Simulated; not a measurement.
Coupled-cluster diagnostics for SbMe2Et (C₄H₁₁Sb).

Geometry of the singlet (r2SCAN-D4/def2-SVP):

```tsv
atom	x (Å)	y (Å)	z (Å)
C1	0.928	-0.361	-1.714
C2	-1.467	-1.889	-0.270
C3	-0.130	0.653	1.122
C4	0.593	1.994	1.144
Sb5	-0.999	0.165	-0.835
H6	1.511	0.549	-1.917
H7	0.771	-0.892	-2.665
H8	1.490	-1.010	-1.025
H9	-2.339	-1.902	0.400
H10	-0.606	-2.344	0.243
H11	-1.707	-2.477	-1.168
H12	0.549	-0.178	1.381
H13	-0.958	0.635	1.851
H14	1.021	2.209	2.138
H15	1.426	2.022	0.422
H16	-0.084	2.827	0.894
```

In the def2 sets Sb takes a core potential; there is no spin–orbit coupling. Correlated methods freeze 8 core orbitals; core or outer-core shells of Sb are correlated, in sets that lack core-valence functions.

Q: Estimate the CCSD(T) correlation energy, the shares of MP2 and (T), T1 and the reference's ⟨S²⟩ for: charge 0, singlet, own geometry in def2-SVP; and the rough time on 4 threads of Arm Neoverse V2 on a shared host.

A: 
```json
{"state": "charge 0, singlet, own geometry", "basis": "def2-SVP", "correlation (eV)": "-21.996", "MP2 share (%)": "88.1", "(T) share (%)": "3.0", "T1": "0.009", "⟨S²⟩ (pure)": "0.00 (0.00)", "wall time": "27 s"}
```
Customary marks for T1 are 0.02 (closed shells), 0.045 (open shells) and about 0.05 (3d metals). T1 stays under 0.02 throughout.
